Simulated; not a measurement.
Program: an electronic-structure code.

The input (input.yaml):

```yaml
crystal:
  periodic: [false, false, false]
  atoms:
    - { symbol: Ge, position_ang: [0.01644, 0.022263, -0.056475] }
    - { symbol: F, position_ang: [0.069674, -0.059252, 1.745842] }
    - { symbol: Cl, position_ang: [2.029366, 0.009757, -0.679705] }
    - { symbol: Cl, position_ang: [-1.057004, 1.780929, -0.778518] }
    - { symbol: H, position_ang: [-0.722946, -1.271818, -0.450829] }
basis:
  gaussian: { orbitals: def2-SVP }
hamiltonian:
  xc: pbe
md:
  timestep: -0.5
  n_steps: 25
  ensemble: nvt_langevin
  temperature: 2000.0
  initial_velocities: maxwell_boltzmann
  seed: 654060
  friction: 0.005
```

Run as:

```bash
$ dft run input.yaml --threads 2 --pin off --max-ram 3072MiB --backend cpu --events-out ev --progress --plain --runs-dir out
```

Task: What happens when this is run?

Result: The input was rejected before any iteration.

```
Error: invalid value for `md.timestep`: must be finite and > 0; got -0.5 fs
```

Timing: the PBE/def2-SVP dynamics run behind this (5 atoms in its input) lasted 0.03 s of wall time on 2 threads of Arm Neoverse V1. The host was shared, so the time is rough. The program was a development build.
